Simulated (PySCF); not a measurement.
C2H10BN, charge +1, doublet, at a GFN2-xTB geometry (a state made from the parent by changing its charge; the spin is typed, not shown lowest). Base run: TPSS/STO-3G run with PySCF.

PySCF was given this input:
```python
from pyscf import gto, scf, dft

mol = gto.Mole()
mol.atom = '''
    B     1.27329381    0.22289074    0.81564376
    H     1.85310772   -0.71809117    1.21289129
    H     1.95873847    0.84540430    0.03884149
    H     1.21768215    1.24384382    1.45714512
    C    -0.02546032   -1.08672948   -0.87067591
    N    -0.14078104   -0.15794898    0.27480478
    C    -0.99920290    0.98803570   -0.08092066
    H    -1.01248517   -1.40664584   -1.20433416
    H     0.47539014   -0.58970878   -1.69931072
    H     0.55094220   -1.96584426   -0.59151876
    H    -0.61907518   -0.67330121    1.01956030
    H    -1.97457455    0.64664234   -0.42664603
    H    -0.53486279    1.56473490   -0.87874997
    H    -1.14788538    1.63631765    0.77984863
'''
mol.basis = 'sto-3g'
mol.charge = 1
mol.spin = 1
mol.verbose = 5
mol.build()

mf = dft.UKS(mol)
mf.xc = 'tpss'
mf.kernel()
```

The base run was repeated with changes; each row names its change, and settings that it needs were set with it.

| change | E (Eh) | HOMO (eV) | <S^2> | core-seconds (rough) | outcome |
|---|---|---|---|---|---|
| base | -159.62063 | -13.61 | 0.753 | 10 | converged |
| functional = hse06 | -159.38761 | -14.31 | 0.753 | 10 | converged |
| functional = wb97x_v | - | - | - | - | cut at the time limit |
| functional = x3lyp | -159.46991 | -14.57 | 0.753 | 5 | converged |
| functional = wb97x | -159.54050 | -17.30 | 0.752 | 8 | converged |
| functional = tpssh | -159.61154 | -14.16 | 0.754 | 10 | converged |
| functional = bhandhlyp | -159.46686 | -16.15 | 0.754 | 4 | converged |
| functional = lda,vwn | -158.01732 | -12.95 | 0.751 | 3 | converged |
| functional = mn12l | -158.90100 | -13.40 | 0.752 | 7 | converged |
| functional = m062x | -159.54025 | -16.11 | 0.753 | 8 | converged |
| functional = mn15 | -158.60910 | -15.43 | 0.751 | 9 | converged |
| functional = blyp; dispersion = d3bj | -159.45070 | -13.20 | 0.752 | 4 | converged |
| functional = wb97m_v | - | - | - | - | cut at the time limit |

Totals shift with the method and basis; they matter in differences.

Open shells are given as the SCF converged; they aren't shown to be the lowest states, and a large step between rows can be another state.
